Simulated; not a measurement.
Reactions of C₂H₇NSi₂ (`C[SiH2][SiH]1C=N1`).

Isolated molecules relaxed with PBE0-D4/def2-TZVP; ΔE leaves out vibrations. CBS: MP2 limit from def2 TZ/QZ plus the TZ coupled-cluster correction, frozen cores. For Br, Ge outer-core shells are correlated without core-valence functions, which leaves a few kJ/mol of doubt a bond. Scalar relativity is left out up to krypton. Each species was taken in one conformer, which may not be the lowest.

(1) Order these by ΔE at CCSD(T)/CBS, lowest first. (Best estimate.)
A. `C[SiH2][SiH]1C=N1` + `BBO` → `O[SiH]1C=N1` + `BB[SiH2]C`
B. `C[SiH2][SiH]1C=N1` + `[NH2][GeH2][F]` → `C[SiH2][GeH2][F]` + `N[SiH]1C=N1`
C. `C[SiH2][SiH]1C=N1` + `BrC[SiH2]Br` → `C[SiH2][SiH2]Br` + `BrC[SiH]1C=N1`
D. `C[SiH2][SiH]1C=N1` + `FC1=C(Br)C1` → `C[SiH2]C1=C(F)C1` + `Br[SiH]1C=N1`
E. `C[SiH2][SiH]1C=N1` + `[SiH3]Br` → `C[SiH2]Br` + `[SiH3][SiH]1C=N1`
F. `C[SiH2][SiH]1C=N1` + `C[S][Ge][OH]` → `C[O][Ge][S]C` + `[SiH3][SiH]1C=N1`
G. `C[SiH2][SiH]1C=N1` + `NBCBr` → `BrC[SiH]1C=N1` + `C[SiH2]BN`

Largest T1 diagnostic: 0.017, for `[SiH3][SiH]1C=N1`.

Answers

(1) D (-182.7 kJ/mol), B (-43.1 kJ/mol), E (-9.8 kJ/mol), C (+10.3 kJ/mol), A (+36.3 kJ/mol), G (+45.9 kJ/mol), F (+99.1 kJ/mol).

Wall times of runs on species here: PBE0-D4/def2-TZVP vibrational analysis (14 runs), 20 s to 4 min each. They ran on 2 to 4 threads of various AMD EPYC, Arm Neoverse and Intel Xeon processors (where recorded). Some shared hosts; development build.
